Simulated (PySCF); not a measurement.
Structure from NMR data

Molecular formula: C₄H₇F₃O₂Si. Simulated spectra:

¹H NMR (500 MHz, computed): δ 6.58 (m, 1H), 5.15 (s, 2H), 4.43 (m, 2H), 4.38 (m, 1H), 4.20 (m, 1H).

¹³C{¹H} NMR (computed): δ 155.2 (CH), 133.1 (C), 95.6 (CH2), 66.0 (CH2).

How the numbers were obtained: shielding tensors at PBE0/pcSseg-1 (GIAO), structure optimised with GFN2-xTB, in PySCF (one averaged value for each set of equivalent atoms, in vacuum, a single conformation, relativity neglected).

Shifts are taken against calculated references (same method and geometry level): ¹H (σref 31.72) and ¹³C (σref 186.93) vs TMS.

What is the structure?

Results:


1. Rings plus π bonds: 1 (no ring in the answer).
2. 4 carbon signals for 4 carbons: no two carbons are equivalent.
3. Carbon types of the structure: 1 × C, 1 × CH, 2 × CH2, leaving 2 H on heteroatoms.
4. δC 155.2: alkene carbon bearing oxygen; an sp2 carbon further deshielded by the attached heteroatom.
5. δC 133.1: CF3 carbon; 3 electronegative neighbours deshield it.
6. δC 95.6: β carbon of an enol-ether or enamine type C=C; the O or N lone pair pushes π density onto this β carbon and shields it.
7. δC 66.0: sp3 CH2 bonded to O; the inductive effect lowers its shielding.
8. δH 6.58: hydrogen on an alkene carbon bearing oxygen; attached to an sp2 carbon and in the plane of the double bond.
9. δH 4.43: hydrogen on an sp3 CH2 bonded to O; its carbon carries O, hence the downfield position.
10. δH 4.38, 4.20: hydrogen on a β carbon of an enol-ether or enamine type C=C; lone-pair donation from O or N shields it, upfield of ordinary alkene protons.

The compound is `FC(CO[SiH2]OC=C)(F)F`.

This is the structure that produced the data.

Splittings by ¹⁹F in the carbon and heteronuclear signals aren't shown, as no couplings were computed. Shifts are as computed. Against solution values, carbons near 30 ppm lie about +3 ppm off and those near 130 ppm about +5 ppm. Of 1211 compounds with measured shifts, 218 miss one by over three times the rms of a fit or turn the order of signals round; such compounds aren't used in these exercises. Multiplicities follow the n + 1 count of equivalent neighbours, as no J values were calculated; m marks all less simple cases, F and P coupling included.

Cost: the PBE0/pcSseg-1 NMR shielding run behind this (17 atoms in its input) took 40 s of wall time on one thread (processor not recorded).
